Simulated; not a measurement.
All-electron atom: the germanium ion Ge2+ in [Ar] 3d10 4s2.

All-electron calculation, Dirac Kohn-Sham, PBE, spin-unpolarised, spherical densities, point nucleus. Program: a radial shooting solver on a logarithmic mesh with Libxc functionals.

Energy parts (eV):
part                       energy
total                  -57091.976
kinetic                 58303.490
electron-nucleus      -137192.018
Hartree                 23948.876
exchange-correlation    -2152.325

Orbitals (lengths in bohr, moments of r in powers of bohr; <r^-3> diverges for s and p1/2; r(90%) holds 90 % of the orbital's charge):
| orbital | occ. | eigenvalue (eV) | r(90%) | <r^-3> |
|---|---|---|---|---|
| 1s1/2 | 2 | -10978.13 | 0.0840 | - |
| 2s1/2 | 2 | -1391.229 | 0.325 | - |
| 2p1/2 | 2 | -1239.681 | 0.297 | - |
| 2p3/2 | 4 | -1207.804 | 0.302 | 958.8 |
| 3s1/2 | 2 | -188.3866 | 0.934 | - |
| 3p1/2 | 2 | -138.4204 | 0.984 | - |
| 3p3/2 | 4 | -134.1439 | 1.00 | 129.7 |
| 3d3/2 | 4 | -49.5385 | 1.23 | 14.52 |
| 3d5/2 | 6 | -48.9509 | 1.24 | 14.10 |
| 4s1/2 | 2 | -29.2464 | 2.87 | - |

The highest occupied level is 4s1/2 at -29.246 eV. For comparison, the ionisation energy in NIST's Atomic Spectra Database is 34.058 eV (measured). In exact Kohn-Sham theory the highest level is minus the ionisation energy, but local and semilocal functionals leave it too shallow, through self-interaction and a potential that decays too fast; potentials with the right tail come closer.

The calculation behind this took 0.1 s on one thread (processor not recorded).
